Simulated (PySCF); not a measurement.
Trends in electronic spectra. Computed, not measured: TDDFT PBE0/def2-SVPD, vertical, gas phase, core orbitals frozen in the response (PySCF 2.14.0, density-fitted response routines). Geometries: GFN2-xTB; one conformer of each isolated species. Triplets are in the Tamm–Dancoff approximation. 'Strongest' means the level of largest summed f among the lowest 8 singlets; it needn't be the same kind of state in each.

Question: Rank by computed lowest triplet energy, lowest first.
A. `F[SiH](F)C[SiH2][SiH3]`
B. `O=Cc1cccnc1`
C. `F[C@@H]([SiH3])[Si@H](F)[SiH3]`
D. `C#Cc1coccc1=S`
E. `C([SiH]([SiH3])[SiH3])(F)F`

Answer: D (1.95 eV), B (3.10 eV), C (5.26 eV), E (5.68 eV), A (6.26 eV).

```
                        SMILES  T1 (eV)  gap (eV)  f (S1)  α (au)  f (strongest)  S1 mainly
                 C#Cc1coccc1=S     1.95      3.82   0.000   109.9           0.25  H→L (99%)
                   O=Cc1cccnc1     3.10      5.33   0.000    77.6           0.19  H→L (84%)
F[C@@H]([SiH3])[Si@H](F)[SiH3]     5.26      7.15   0.053    97.5           0.15  H→L (97%)
      FC(F)[SiH]([SiH3])[SiH3]     5.68      7.55   0.004   103.6           0.16  H→L (91%)
        F[SiH](F)C[SiH2][SiH3]     6.26      8.35   0.022    92.8           0.16  H→L (91%)
```

H and L stand for HOMO and LUMO.

- `C#Cc1coccc1=S`: Löwdin shares by element: HOMO sulfur 77%, carbon 12% or more; LUMO carbon 35% or more, sulfur 30%, oxygen 12% (atoms not listed hold the other 24%).
- `O=Cc1cccnc1`: Löwdin shares by element: HOMO oxygen 32%, nitrogen 31%, carbon 16% or more (atoms not listed hold the other 21%); LUMO carbon 47% or more, oxygen 18% (atoms not listed hold the other 35%).
- `F[C@@H]([SiH3])[Si@H](F)[SiH3]`: Löwdin shares by element: HOMO silicon 30% or more, carbon 26%, fluorine 15% or more (atoms not listed hold the other 29%); LUMO silicon 51% or more, carbon 10%, hydrogen 7% or more (atoms not listed hold the other 32%).
- `FC(F)[SiH]([SiH3])[SiH3]`: Löwdin shares by element: HOMO fluorine 27%, carbon 25%, silicon 20% or more (atoms not listed hold the other 28%); LUMO silicon 70%, hydrogen 9% or more (atoms not listed hold the other 21%).
- `F[SiH](F)C[SiH2][SiH3]`: Löwdin shares by element: HOMO silicon 65% or more, carbon 9%, hydrogen 6% or more (atoms not listed hold the other 21%); LUMO silicon 49% or more, carbon 10%, hydrogen 7% or more (atoms not listed hold the other 34%).

Run times: 5 timed runs behind this (TDDFT PBE0/def2-SVPD; inputs of 13 to 14 atoms) needed 21 to 71 s of wall time each (median 40 s), on one thread of various Arm Neoverse and Intel Xeon processors (where recorded). Some hosts were shared, so the times are rough.
